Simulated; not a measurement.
**Nudged elastic band run: CH₄O₂Si**

Input:

```yaml
crystal:
  periodic: [false, false, false]
  atoms:
    - { symbol: O, position_ang: [-1.414282, 1.231708, -0.536273] }
    - { symbol: Si, position_ang: [0.01445, 0.71542, 0.108405] }
    - { symbol: C, position_ang: [0.510518, -1.016009, 0.365721] }
    - { symbol: O, position_ang: [1.046761, -0.236528, -0.800196] }
    - { symbol: H, position_ang: [-1.896679, 0.62906, -1.116121] }
    - { symbol: H, position_ang: [0.560392, 1.861671, 0.851547] }
    - { symbol: H, position_ang: [-0.11681, -1.864633, 0.053924] }
    - { symbol: H, position_ang: [1.295649, -1.320689, 1.073003] }
basis:
  gaussian: { orbitals: def2-SVP }
hamiltonian:
  xc: b3lyp
neb:
  order_check: false
  images: 7
  f_tol: 0.05
  max_iterations: 60
  final_atoms:
    - { symbol: O, position_ang: [-1.14085063, 1.2285733, -0.74338894] }
    - { symbol: Si, position_ang: [-0.1089922, 0.48844577, 0.32051] }
    - { symbol: C, position_ang: [-0.03617317, -1.20781379, 0.94363402] }
    - { symbol: O, position_ang: [1.12475884, -0.39790219, -0.52752459] }
    - { symbol: H, position_ang: [-1.65211314, 0.66280538, -1.3354951] }
    - { symbol: H, position_ang: [0.41975896, 1.60230652, 1.13274403] }
    - { symbol: H, position_ang: [-0.59551541, -1.92213754, 0.30757987] }
    - { symbol: H, position_ang: [1.98912576, -0.45427745, -0.09804929] }
  initial_path:
    images:
      - { positions_ang: [[-1.414282, 1.231708, -0.536273], [0.01445, 0.71542, 0.108405], [0.510518, -1.016009, 0.365721], [1.046761, -0.236528, -0.800196], [-1.896679, 0.62906, -1.116121], [0.560392, 1.861671, 0.851547], [-0.11681, -1.864633, 0.053924], [1.295649, -1.320689, 1.073003]] }
      - { positions_ang: [[-1.40753737, 1.21526357, -0.54278116], [-0.00233161, 0.71097532, 0.13604096], [0.47107985, -1.02388414, 0.43616754], [1.02703796, -0.26710684, -0.72872332], [-1.84273497, 0.65310385, -1.17659508], [0.53859204, 1.85218423, 0.87230787], [-0.14930281, -1.87090024, 0.1225254], [1.36519592, -1.26963575, 0.8810678]] }
      - { positions_ang: [[-1.40079273, 1.19881914, -0.54928933], [-0.01911322, 0.70653065, 0.16367691], [0.43164169, -1.03175928, 0.50661409], [1.00731491, -0.29768569, -0.65725065], [-1.78879095, 0.67714771, -1.23706916], [0.51679207, 1.84269746, 0.89306873], [-0.18179563, -1.87716748, 0.1911268], [1.43474285, -1.2185825, 0.6891326]] }
      - { positions_ang: [[-1.3940481, 1.18237471, -0.55579749], [-0.03589483, 0.70208597, 0.19131287], [0.39220354, -1.03963443, 0.57706063], [0.98759187, -0.32826453, -0.58577797], [-1.73484692, 0.70119156, -1.29754325], [0.49499211, 1.83321069, 0.9138296], [-0.21428844, -1.88343472, 0.2597282], [1.50428977, -1.16752925, 0.4971974]] }
      - { positions_ang: [[-1.38730346, 1.16593028, -0.56230565], [-0.05267644, 0.69764129, 0.21894883], [0.35276539, -1.04750957, 0.64750718], [0.96786883, -0.35884337, -0.5143053], [-1.68090289, 0.72523541, -1.35801733], [0.47319214, 1.82372391, 0.93459047], [-0.24678126, -1.88970195, 0.3283296], [1.57383669, -1.11647601, 0.3052622]] }
      - { positions_ang: [[-1.32569025, 1.18159104, -0.60757647], [-0.06675538, 0.64534241, 0.24433912], [0.25553075, -1.08758562, 0.72153889], [1.00709133, -0.36860808, -0.51761012], [-1.67370545, 0.7096279, -1.35238677], [0.45983385, 1.76836957, 0.98412886], [-0.3339648, -1.89781085, 0.32314217], [1.67765896, -0.95092637, 0.20443433]] }
      - { positions_ang: [[-1.26407705, 1.19725179, -0.65284729], [-0.08083432, 0.59304353, 0.26972941], [0.15829611, -1.12766168, 0.7955706], [1.04631383, -0.37837278, -0.52091495], [-1.66650802, 0.69402039, -1.34675621], [0.44647555, 1.71301522, 1.03366725], [-0.42114834, -1.90591975, 0.31795474], [1.78148123, -0.78537673, 0.10360645]] }
      - { positions_ang: [[-1.20246384, 1.21291255, -0.69811812], [-0.09491326, 0.54074465, 0.29511971], [0.06106147, -1.16773773, 0.86960231], [1.08553634, -0.38813749, -0.52421977], [-1.65931058, 0.67841289, -1.34112566], [0.43311726, 1.65766087, 1.08320564], [-0.50833187, -1.91402864, 0.3127673], [1.88530349, -0.61982709, 0.00277858]] }
      - { positions_ang: [[-1.14085063, 1.2285733, -0.74338894], [-0.1089922, 0.48844577, 0.32051], [-0.03617317, -1.20781379, 0.94363402], [1.12475884, -0.39790219, -0.52752459], [-1.65211314, 0.66280538, -1.3354951], [0.41975896, 1.60230652, 1.13274403], [-0.59551541, -1.92213754, 0.30757987], [1.98912576, -0.45427745, -0.09804929]] }
```

Run as:

```bash
$ dft run input.yaml --threads 1 --pin off --max-ram 2048MiB --backend cpu --events-out ev --progress --plain --runs-dir out
```

Output, in part (warnings, iteration lines, the closing report on the highest movable image, with atoms numbered from 0):

```
NEB end point (image 0): max|allowed force component| = 8.788e-3 eV/Å (the criterion of neb.relax_end_points is 1.000e-2)
NEB end point (image 8): max|allowed force component| = 2.318e-2 eV/Å (the criterion of neb.relax_end_points is 1.000e-2)
NEB iter   1: max|band force component| = 7.080e0 eV/Å  barrier→ = 3.8003 eV  barrier← = 1.3221 eV  Δτ_max = 0.1410 Å  (226 SCF iters)
NEB iter   2: max|band force component| = 4.231e0 eV/Å  barrier→ = 3.2853 eV  barrier← = 0.8071 eV  Δτ_max = 0.1475 Å  (207 SCF iters)
NEB iter   3: max|band force component| = 1.730e0 eV/Å  barrier→ = 2.9919 eV  barrier← = 0.5137 eV  Δτ_max = 0.0891 Å  (200 SCF iters)
NEB iter   4: max|band force component| = 5.917e-1 eV/Å  barrier→ = 2.9101 eV  barrier← = 0.4320 eV  Δτ_max = 0.0388 Å  (197 SCF iters)
NEB iter   5: max|band force component| = 3.274e-1 eV/Å  barrier→ = 2.8899 eV  barrier← = 0.4117 eV  CI = image 5  Δτ_max = 0.0434 Å  (185 SCF iters)
NEB iter   6: max|band force component| = 1.832e-1 eV/Å  barrier→ = 2.8963 eV  barrier← = 0.4181 eV  CI = image 5  Δτ_max = 0.0209 Å  (190 SCF iters)
NEB iter   7: max|band force component| = 6.034e-2 eV/Å  barrier→ = 2.8947 eV  barrier← = 0.4165 eV  CI = image 5  Δτ_max = 0.0257 Å  (186 SCF iters)
NEB iter   8: max|band force component| = 8.915e-2 eV/Å  barrier→ = 2.8946 eV  barrier← = 0.4164 eV  CI = image 5  Δτ_max = 0.0129 Å  (168 SCF iters)
NEB iter   9: max|band force component| = 3.665e-2 eV/Å  barrier→ = 2.8945 eV  barrier← = 0.4163 eV  CI = image 5  Δτ_max = 0.0000 Å  (359 SCF iters)
Total energy: -13065.31809234 eV, -480.1415839030 hartree
Atom 0 at    -1.258308     1.170383    -0.650671 Å, force    -0.006404     0.013709     0.002305 eV/Å
Atom 1 at     0.007531     0.616604     0.252440 Å, force    -0.000399    -0.012312     0.003675 eV/Å
Atom 2 at     0.246429    -1.114304     0.809305 Å, force     0.008180     0.006564    -0.001726 eV/Å
Atom 3 at     1.186218    -0.225543    -0.661145 Å, force     0.004221    -0.000638    -0.005059 eV/Å
Atom 4 at    -1.675998     0.567834    -1.278295 Å, force     0.002461    -0.008461    -0.003834 eV/Å
Atom 5 at     0.446558     1.778662     1.042175 Å, force     0.000625     0.000951     0.001402 eV/Å
Atom 6 at    -0.416852    -1.843818     0.305933 Å, force    -0.004935     0.000553    -0.000385 eV/Å
Atom 7 at     1.464421    -0.949819     0.180267 Å, force    -0.003749    -0.000364     0.003621 eV/Å
Dipole moment:    -0.356935    -0.052358    -0.094663 e Å
```

It converged. A vibrational analysis at the climbing image gives one clearly imaginary mode, 1347i cm⁻¹: a first-order saddle point. The orbitals stay closed-shell, which can raise the energy where a bond breaks towards radicals; this wasn't checked here.

Final band (atoms are numbered from 1 in the order of the input):

| image | path coordinate (Å) | energy (eV) | C3–O4 (Å) | C3–H8 (Å) | O4–H8 (Å) |
| --- | --- | --- | --- | --- | --- |
| 0 | 0.00 | 0.00 | 1.50 | 1.10 | 2.18 |
| 1 | 0.31 | 0.04 | 1.51 | 1.10 | 2.15 |
| 2 | 0.62 | 0.34 | 1.57 | 1.08 | 1.99 |
| 3 | 0.92 | 1.20 | 1.75 | 1.08 | 1.76 |
| 4 | 1.23 | 2.26 | 1.88 | 1.16 | 1.47 |
| 5 | 1.54 | 2.89 | 1.96 | 1.38 | 1.14 |
| 6 | 1.87 | 2.68 | 2.07 | 1.78 | 0.99 |
| 7 | 2.20 | 2.53 | 2.10 | 2.13 | 0.97 |
| 8 | 2.52 | 2.48 | 2.04 | 2.40 | 0.97 |

The run took 2.8 min on 1 thread of Arm Neoverse V1 (shared host), peak memory 0.15 GiB.
